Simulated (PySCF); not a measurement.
3-fluoropyridine, C₅H₄FN.
Atom-mapped SMILES: `[F:1][c:2]1[cH:3][cH:4][cH:5][n:6][cH:7]1` (hydrogens: H8 on C3; H9 on C4; H10 on C5; H11 on C7)

Geometry (PBE0-D3(BJ)/def2-SVP, Å), atoms numbered from 1 in this order:
```
atom  x, y, z in Å
F1     2.3865    0.1711    0.0514
C2     1.0705   -0.0102    0.0134
C3     0.2111    1.0792    0.0280
C4    -1.1559    0.8179   -0.0098
C5    -1.5839   -0.5091   -0.0601
N6    -0.7480   -1.5442   -0.0756
C7     0.5569   -1.3043   -0.0398
H8     0.6138    2.0934    0.0682
H9    -1.8808    1.6347    0.0002
H10   -2.6536   -0.7433   -0.0892
H11    1.2447   -2.1573   -0.0528
```

Computed with PySCF at PBE0/pcSseg-1 and wB97X-D/def2-SVPD, non-relativistic, on one gas-phase PBE0-D3(BJ)/def2-SVP geometry that isn't relaxed in the solvent. The solvent is an IEF-PCM continuum (van der Waals radii × 1.2). The model holds no explicit solvent molecules, cavitation or dispersion.

Gas phase at PBE0/pcSseg-1: HOMO -7.67 eV, LUMO -1.12 eV, dipole 2.05 D.

Problem. What does the continuum do to the energy, the frontier levels and the dipole at PBE0/pcSseg-1 in chloroform, dichloromethane and dimethylsulfoxide?

Solution. 
```tsv
solvent	ε	E(solvent) − E(gas) (kcal/mol)	polarisation term (kcal/mol)	distortion of the solute (kcal/mol)	HOMO (eV)	LUMO (eV)	dipole (D)
chloroform	4.711	-3.29	-3.68	0.39	-7.61	-1.06	2.57
dichloromethane	8.93	-3.95	-4.51	0.56	-7.61	-1.06	2.68
dimethylsulfoxide	46.83	-4.62	-5.41	0.79	-7.61	-1.06	2.80
```

The first energy column is the sum of the next two and covers electrostatics alone. From chloroform to dimethylsulfoxide the lowering changes by a factor 1.41, Onsager's factor (ε − 1)/(2ε + 1) by 1.36 and ε itself by 9.9.

Problem. Which radius a makes the point-dipole formula ΔE = −[(ε − 1)/(2ε + 1)]·μ²/a³ give the value in dimethylsulfoxide, with the gas-phase dipole?

Solution. μ = 0.808 au and |ΔE| = 0.00736 Eh give a = 1.85 Å; the farthest nucleus lies 2.58 Å from the centroid of the nuclei, so such a sphere wouldn't even hold the nuclei. The formula assumes a rigid point dipole at the centre of a sphere.

Problem. Give the dipole vector in the frame of the coordinates (D, pointing from negative to positive charge), gas and dimethylsulfoxide.

Solution. Gas (-0.62, 1.96, 0.05), solvent (-0.72, 2.70, 0.07). Its length changes by +36 % and its direction by 3°.

Problem. Which Mulliken charges (PBE0/pcSseg-1) respond most in chloroform (means over atoms taken as equivalent)?

Solution. 
```
atoms                          environment  gas (e)  solvent (e)  change
   N6               pyridine-type nitrogen   -0.405       -0.443  -0.038
   H9                    aromatic hydrogen   +0.112       +0.127  +0.015
   H8                    aromatic hydrogen   +0.125       +0.140  +0.015
  H10                    aromatic hydrogen   +0.117       +0.129  +0.012
  H11                    aromatic hydrogen   +0.131       +0.142  +0.011
   C2                  aromatic C–F carbon   +0.224       +0.216  -0.008
   F1                        aryl fluorine   -0.263       -0.270  -0.007
   C3                   aromatic CH carbon   -0.092       -0.086  +0.006
   C5  aromatic CH next to a ring nitrogen   +0.138       +0.133  -0.005
   C4                   aromatic CH carbon   -0.173       -0.174  -0.001
   C7  aromatic CH next to a ring nitrogen   +0.086       +0.087  +0.001
```

Problem. Which Mayer bond orders change most in chloroform?

Solution. 
| bond | length (Å) | gas | solvent | change |
| --- | --- | --- | --- | --- |
| C7–C2 | 1.393 | 1.360 | 1.372 | +0.012 |
| C5–N6 | 1.331 | 1.466 | 1.456 | -0.010 |
| N6–C7 | 1.327 | 1.473 | 1.465 | -0.008 |
| C4–C5 | 1.395 | 1.396 | 1.403 | +0.007 |
| F1–C2 | 1.329 | 0.926 | 0.919 | -0.007 |
| C7–H11 | 1.096 | 0.953 | 0.948 | -0.005 |
| C3–H8 | 1.092 | 0.955 | 0.952 | -0.003 |
| C5–H10 | 1.095 | 0.968 | 0.965 | -0.003 |

Problem. How do the nuclear quadrupole coupling constants eQVzz/h respond in chloroform?

Solution. 
| nucleus | Q (barn) | gas (MHz) | solvent (MHz) | η gas | η solvent |
| --- | --- | --- | --- | --- | --- |
| 14N at N6 | 0.02044 | -5.59 | -5.42 | 0.37 | 0.35 |

Gas phase at wB97X-D/def2-SVPD: HOMO -9.45 eV, LUMO 0.58 eV, dipole 2.08 D.

Problem. What does the continuum do to the energy, the frontier levels and the dipole at wB97X-D/def2-SVPD in chloroform and dichloromethane?

Solution. 
| solvent | ε | E(solvent) − E(gas) (kcal/mol) | polarisation term (kcal/mol) | distortion of the solute (kcal/mol) | HOMO (eV) | LUMO (eV) | dipole (D) |
| --- | --- | --- | --- | --- | --- | --- | --- |
| chloroform | 4.711 | -3.29 | -3.74 | 0.45 | -9.40 | 0.65 | 2.65 |
| dichloromethane | 8.93 | -3.96 | -4.63 | 0.67 | -9.39 | 0.65 | 2.78 |

Problem. How does the static polarisability (wB97X-D/def2-SVPD, frozen core, with the continuum's full static response) change?

Solution. 
```json
{"medium": "gas", "isotropic (au)": "62.3", "principal values (au)": "38.9, 70.7, 77.4", "⟨r²⟩ of the electrons (bohr²)": "621.4"}
{"medium": "chloroform", "isotropic (au)": "78.4", "principal values (au)": "47.5, 90.2, 97.3", "⟨r²⟩ of the electrons (bohr²)": "621.1"}
{"medium": "dichloromethane", "isotropic (au)": "82.1", "principal values (au)": "50.0, 94.7, 101.6", "⟨r²⟩ of the electrons (bohr²)": "621.1"}
```

The isotropic value in dichloromethane is 1.32 times the gas-phase one; no cavity-field correction is applied. ⟨r²⟩ is taken about the centre of nuclear charge.

Note: wB97X-D ran without an empirical dispersion term, which enters the total energy and its gradient alone.

Wall-clock times with 11 atoms in the input: PBE0/pcSseg-1 NMR shielding (4 runs), 18 to 33 s each; TDDFT wB97X-D/def2-SVPD (3 runs), 32 s to 2.6 min each. They ran on one thread (processor not recorded). The times give a sense of scale, and aren't a controlled comparison.
